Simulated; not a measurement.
C₁₇H₁₃F₉O₃S₂⁻, that is methyldiphenylsulfonium nonaflate with one electron more, relaxed as a doublet with UKS r2SCAN-D4/def2-SVP, starting from the r2SCAN-D4/def2-SVP geometry of the neutral singlet. Force threshold 0.03 eV/Å.

Single mean-field runs in def2-SVP are fitted with def2-universal-jkfit. The highest occupied level of the relaxed charge -1 doublet lies above zero (up to 0.36 eV). By energy differences its removal costs 1.25 eV (each at its own geometry, to the charge 0 singlet, at PBE0-D4/def2-TZVP). The relaxation made no stability test and no search for a lower SCF solution.

Start:

```xyz
44

C     1.5247   -1.9030    1.2389
S     0.3630   -1.1350    0.0823
C     1.4391   -0.3965   -1.1341
C     2.5670   -1.0286   -1.6745
C     3.3615   -0.3228   -2.5797
C     3.0356    0.9952   -2.9236
C     1.9175    1.6178   -2.3622
C     1.1098    0.9256   -1.4561
C    -0.3608   -2.5848   -0.7066
C    -0.0712   -3.0218   -2.0020
C    -0.7610   -4.1308   -2.5036
C    -1.7192   -4.7813   -1.7211
C    -2.0113   -4.3160   -0.4339
C    -1.3449   -3.2022    0.0804
H     2.1406   -2.6530    0.7270
H     0.8924   -2.3337    2.0259
H     2.0984   -1.0650    1.6555
H     2.8269   -2.0546   -1.4000
H     4.2441   -0.8026   -3.0120
H     3.6678    1.5433   -3.6279
H     1.6750    2.6535   -2.6155
H     0.2524    1.4047   -0.9768
H     0.6651   -2.5045   -2.6213
H    -0.5461   -4.4820   -3.5172
H    -2.2520   -5.6479   -2.1222
H    -2.7763   -4.8095    0.1718
H    -1.5848   -2.7954    1.0701
O    -0.6459    0.9834    4.0573
S    -0.5772    0.4542    2.6961
O     0.6436    0.8099    1.9086
O    -0.9931   -0.9675    2.5149
C    -1.9245    1.3627    1.7671
F    -1.8008    1.1096    0.4352
F    -3.1195    0.8885    2.1647
C    -1.9886    2.8982    1.9502
F    -2.3700    3.1733    3.2047
F    -2.9499    3.3523    1.1000
C    -0.6996    3.6994    1.6454
F     0.1784    3.5381    2.6393
F    -0.1562    3.2750    0.4793
C    -0.9455    5.2231    1.4811
F     0.2343    5.8474    1.4903
F    -1.5506    5.4872    0.3242
F    -1.6884    5.6962    2.4800
```

| step | energy (eV) | largest force component (eV/Å) | SCF passes |
| --- | --- | --- | --- |
| 1 | -70034.8956 | 1.912 | 36 |
| 2 | -70035.1108 | 1.101 | 36 |
| 3 | -70035.1605 | 0.475 | 36 |
| 4 | -70035.1779 | 0.280 | 31 |
| 5 | -70035.1863 | 0.197 | 30 |
| 6 | -70035.1938 | 0.214 | 34 |
| 7 | -70035.2006 | 0.306 | 34 |
| 8 | -70035.2066 | 0.306 | 28 |
| 9 | -70035.2130 | 0.187 | 33 |
| 10 | -70035.2160 | 0.091 | 28 |
| 11 | -70035.2189 | 0.081 | 29 |
| 13 | -70035.2227 | 0.090 | 28 |
| 15 | -70035.2275 | 0.131 | 29 |
| 17 | -70035.2345 | 0.102 | 28 |
| 19 | -70035.2421 | 0.157 | 29 |
| 21 | -70035.2575 | 0.101 | 36 |
| 23 | -70035.2681 | 0.098 | 28 |
| 25 | -70035.2754 | 0.147 | 33 |
| 27 | -70035.2794 | 0.041 | 28 |
| 29 | -70035.2800 | 0.015 | 29 |
| 30 | -70035.2803 | 0.021 | 28 |

Force components are those of the run's own axes.

End:

```xyz
44

C     1.797   -1.688    1.238
S     0.590   -0.993    0.070
C     1.598   -0.293   -1.194
C     2.687   -0.964   -1.820
C     3.247   -0.431   -2.980
C     2.761    0.757   -3.543
C     1.683    1.426   -2.914
C     1.101    0.907   -1.768
C    -0.227   -2.465   -0.519
C     0.446   -3.513   -1.198
C    -0.299   -4.482   -1.870
C    -1.701   -4.442   -1.872
C    -2.364   -3.402   -1.184
C    -1.642   -2.416   -0.525
H     2.422   -2.457    0.764
H     1.176   -2.094    2.048
H     2.379   -0.835    1.609
H     3.112   -1.870   -1.378
H     4.092   -0.949   -3.449
H     3.210    1.163   -4.454
H     1.309    2.370   -3.324
H     0.266    1.419   -1.277
H     1.538   -3.575   -1.190
H     0.225   -5.292   -2.391
H    -2.274   -5.211   -2.398
H    -3.459   -3.377   -1.153
H    -2.143   -1.612    0.022
O    -1.098    0.619    4.371
S    -0.721    0.262    2.993
O     0.577    0.798    2.515
O    -1.009   -1.134    2.577
C    -1.974    1.222    1.977
F    -1.781    1.014    0.648
F    -3.216    0.769    2.277
C    -2.030    2.751    2.188
F    -2.470    3.027    3.426
F    -2.952    3.238    1.303
C    -0.724    3.554    1.954
F     0.045    3.493    3.049
F    -0.054    3.088    0.885
C    -0.985    5.060    1.681
F     0.171    5.725    1.782
F    -1.469    5.261    0.456
F    -1.840    5.571    2.572
```

By distances, no bond broke or formed. The bond that changes most is C3–C4, from 1.40 to 1.42 Å (atoms count from 1).

The force fell under the threshold at step 28, but the optimiser went on. No frequencies were taken in this run, so the end may be a saddle point.

Run time 3.9 min (2 threads of AMD EPYC 7R13 on a shared host and a share (18 GiB) of an NVIDIA H100 80GB HBM3), peak host memory 1.2 GiB.
